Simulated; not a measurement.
Kinetic energies: the exact non-interacting value of the Kohn-Sham orbitals and orbital-free approximations, as 100 (|E| - |E exact|)/|E exact|, negative where the magnitude is too small. Species: Cu [Ar] 3d10 4s1; Zn+ [Ar] 3d10 4s1; In2+ [Kr] 4d10 5s1; Sn4+ [Kr] 4d10; Am2+ [Rn] 5f7. Method: non-relativistic Kohn-Sham, exchange-only PBE, spin-polarised, spherical densities, point nucleus; computed with a radial shooting solver on a logarithmic mesh with Libxc functionals. Every spin shell is full or empty, so the densities are truly spherical. Functionals are evaluated on that one density, not self-consistently.

functional            Cu      Zn+     In2+     Sn4+     Am2+
exact (hartree)  1638.96  1777.46  5738.68  6018.99  27693.8
Thomas-Fermi       -6.46    -6.36    -5.32    -5.29    -4.35
von Weizsacker    -50.06   -50.63   -58.16   -58.41   -66.59
TF + vW           +43.48   +43.01   +36.52   +36.30   +29.06
TF + vW/9          -0.91    -0.87    -0.67    -0.67    -0.64
TF + vW/5          +3.53    +3.51    +3.05    +3.03    +2.33
APBEK              -0.06    -0.02    +0.13    +0.13    +0.06
revAPBEK           +0.19    +0.22    +0.31    +0.31    +0.19
Perdew 92          -0.90    -0.86    -0.66    -0.66    -0.63
Thakkar            -0.58    -0.56    -0.56    -0.57    -0.81
LKT               +23.63   +23.35   +19.35   +19.22   +14.93
PG1               +18.72   +18.49   +15.21   +15.11   +11.62
DePristo-Kress     -0.23    -0.20    -0.08    -0.09    -0.19
Ernzerhof          -0.52    -0.49    -0.39    -0.39    -0.45

Run times: 5 timed runs behind this needed 0.26 to 0.46 s of wall time each (median 0.28 s), on one thread (processor not recorded).
